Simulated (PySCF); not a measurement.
# [Bi(CO)]3+ at several levels of theory

Computed with PySCF 2.14.0 (density fitting, no spin-orbit coupling) at the geometry relaxed with PBE0:

```xyz
3
[Bi(CO)]3+ (singlet)
Bi    0.0000    0.0000   -0.5129
C     0.0000    0.0000    1.9919
O     0.0000    0.0000    3.1019
```

| level | basis | state | HOMO (eV) | gap (eV) | charge on Bi1 (e) | dipole about the centre of mass (D) | largest force component (eV/Å) |
| --- | --- | --- | --- | --- | --- | --- | --- |
| PBE0 | Bi def2-SVP with ECP60, C def2-SVP, O def2-SVP | singlet | -30.36 | 5.95 | 2.52 | 2.35 | 0.02 |
| BP86 | the same | singlet | -28.98 | 3.58 | 2.48 | 2.90 | 2.36 |
| PBE0 | Bi def2-TZVP with ECP60, C def2-TZVP, O def2-TZVP | singlet | -30.19 | 5.81 | 2.43 | 2.46 | 0.56 |

Charges are Mulliken's, which hang on the basis. The relaxation used the grid (50, 194), these runs (75, 302) or, all-electron (x2c bases, spin-free X2C Hamiltonian), (99, 590).

Task: What does r2SCAN with Bi def2-SVP with ECP60, C def2-SVP, O def2-SVP give here?

Result: state singlet, HOMO (eV) -29.21, gap (eV) 4.20, charge on Bi1 (e) 2.52, dipole about the centre of mass (D) 2.56, largest force component (eV/Å) 0.90. Time: 1.1 s on 2 threads of Arm Neoverse V2, on a shared host, from an already converged density.

In the first row's basis the gap widens with exact exchange: 3.6 to 4.2 eV for BP86, r2SCAN (none); 6.0 eV for PBE0 (a fixed share).
